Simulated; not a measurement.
The numbers below are computed, except where a source is named.
Species: neutral tennessine. Configuration: [Rn] 5f14 6d10 7s2 7p4.5 7d0.5 (fractional occupations, a model configuration).

Level of theory: Dirac Kohn-Sham, BLYP, spin-unpolarised, spherical densities, point nucleus; open shells fill j = l - 1/2 first (a radial shooting solver on a logarithmic mesh with Libxc functionals).

Energy parts (Ry):
total: -107684.6477
kinetic: 170194.3712
electron-nucleus: -313790.6323
Hartree: 37471.7223
exchange-correlation: -1560.1088

Orbitals (lengths in bohr, moments of r in powers of bohr; <r^-3> diverges for s and p1/2; r(max) is where P^2 peaks):
| orbital | occ. | eigenvalue (Ry) | <r^-3> | r(max) |
|---|---|---|---|---|
| 1s1/2 | 2 | -16107.40 | - | 0.004490 |
| 2s1/2 | 2 | -3353.257 | - | 0.03120 |
| 2p1/2 | 2 | -3246.984 | - | 0.01965 |
| 2p3/2 | 4 | -2204.330 | 88020 | 0.03281 |
| 3s1/2 | 2 | -907.4602 | - | 0.09106 |
| 3p1/2 | 2 | -861.7560 | - | 0.08269 |
| 3p3/2 | 4 | -607.1933 | 24470 | 0.1080 |
| 3d3/2 | 4 | -546.8792 | 4447 | 0.08129 |
| 3d5/2 | 6 | -506.6618 | 2834 | 0.08723 |
| 4s1/2 | 2 | -265.8002 | - | 0.2026 |
| 4p1/2 | 2 | -244.4100 | - | 0.1974 |
| 4p3/2 | 4 | -170.7668 | 7328 | 0.2433 |
| 4d3/2 | 4 | -141.1175 | 1314 | 0.2293 |
| 4d5/2 | 6 | -130.0307 | 804.4 | 0.2405 |
| 4f5/2 | 6 | -91.26372 | 222.0 | 0.1952 |
| 4f7/2 | 8 | -87.95462 | 199.1 | 0.2000 |
| 5s1/2 | 2 | -72.83874 | - | 0.4018 |
| 5p1/2 | 2 | -63.32411 | - | 0.4053 |
| 5p3/2 | 4 | -41.52752 | 2165 | 0.4898 |
| 5d3/2 | 4 | -28.75435 | 356.5 | 0.5024 |
| 5d5/2 | 6 | -25.82432 | 213.5 | 0.5248 |
| 6s1/2 | 2 | -15.31035 | - | 0.7807 |
| 6p1/2 | 2 | -11.72025 | - | 0.8151 |
| 5f5/2 | 6 | -10.53347 | 46.44 | 0.5519 |
| 5f7/2 | 8 | -9.86251 | 40.98 | 0.5635 |
| 6p3/2 | 4 | -6.62536 | 477.0 | 1.003 |
| 6d3/2 | 4 | -2.59850 | 57.50 | 1.150 |
| 6d5/2 | 6 | -2.14152 | 32.59 | 1.215 |
| 7s1/2 | 2 | -1.92105 | - | 1.671 |
| 7p1/2 | 2 | -1.03911 | - | 1.888 |
| 7p3/2 | 2.5 | -0.45523 | 44.92 | 2.563 |
| 7d3/2 | 0.5 | -0.02378 | 0.3106 | 8.400 |
| 7d5/2 | 0 | -0.02160 | 0.1414 | 10.20 |

The highest occupied level is 7d3/2 at -0.324 eV. The density falls to 0.001 e/bohr^3 at r = 4.77 bohr. Summed over all electrons, <r^2> = 173.0 bohr^2, which gives a Langevin (diamagnetic) susceptibility term of -137 x 10^-6 cm^3/mol.

Time and hardware: the calculation behind this took 0.31 s of wall time on one thread (processor not recorded).
